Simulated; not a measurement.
Species: Cr(CH3)4, charge 0, gas phase. Level: B3LYP-D3(BJ)/def2-SVP // PBE-D3(BJ)/def2-SVP. B3LYP has the VWN-RPA correlation part, as in Gaussian.  1 Ha = 627.51 kcal/mol.

```csv
state,geometry,total energy (Ha),<S²>
restricted singlet,restricted singlet,-1203.78889,0.00
broken-symmetry singlet,restricted singlet,-1203.81023,0.90
triplet,triplet,-1203.85484,2.10
```

Problem. How much does spin polarisation lower the singlet? Give singlet minus triplet from the broken-symmetry energy, then after Yamaguchi's approximate spin projection, and say which state lies lower.

Solution. Restricted minus broken-symmetry singlet: 13.4 kcal/mol. Broken-symmetry singlet minus triplet: 27.99 kcal/mol. The projection scales this by <S²>T / (<S²>T − <S²>BS) = 2.10 / 1.20 = 1.75, which gives 49.0 kcal/mol, so the triplet lies lower at this level. The projection assumes that the triplet alone contaminates the singlet and that both energies belong to one geometry. Here the geometries differ and the broken-symmetry state wasn't relaxed, which puts the singlet too high, and the projection scales up the energy of that change of geometry as well. The projected singlet ends above even the restricted one, so 49.0 kcal/mol overestimates the gap: the order of the states holds, but the size does not.
